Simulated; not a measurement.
The aim was a calculation of CHOS, charge +1, singlet, geometry from GFN2-xTB with WB97X/pcseg-1 run with an electronic-structure code.

The input:
Input:
```yaml
crystal:
  atoms:
    - {symbol: O, position_ang: [1.65943916, -0.41995957, 0.20770173]}
    - {symbol: C, position_ang: [0.57320951, -0.15369142, 0.08329200]}
    - {symbol: S, position_ang: [-0.95546310, 0.29395335, -0.18938823]}
    - {symbol: H, position_ang: [-1.42736083, -0.42142851, 0.86884578]}
basis:
  gaussian:
    orbitals: pcseg-1.json
hamiltonian:
  xc: {name: wB97X}
total_charge: 1
```
The basis file holds pcseg-1 in the JSON format of the Basis Set Exchange.

Output, abridged:

```
Error: YAML parse error: error: line 2 column 3: crystal: missing field `lattice` (a structure is typed as `lattice` and `atoms`, a molecule's as `atoms` in Å alone, or read from a run's directory, `checkpoint`)
 --> <input>:2:3
  |
1 | crystal:
2 |   atoms:
  |   ^ crystal: missing field `lattice` (a structure is typed as `lattice` and `atoms`, a molecule's as `atoms` in Å alone, or read from a run's directory, `checkpoint`)
3 |     - {symbol: O, position_ang: [1.65943916, -0.41995957, 0.2077017…
4 |     - {symbol: C, position_ang: [0.57320951, -0.15369142, 0.0832920…
  |
```

Q: What went wrong, and how is it mended?

A: periodic was left out. The program stops before any SCF cycle: `Error: YAML parse error: error: line 2 column 3: crystal: missing field 'lattice' (a structure is typed as 'lattice' and 'atoms', a molecule's as 'atoms' in Å alone, or read from a run's directory, 'checkpoint')`. Mend: periodic: [false, false, false].
```diff
 crystal:
+  periodic: [false, false, false]
   atoms:
```
The mended run converges to -511.70067 Eh.
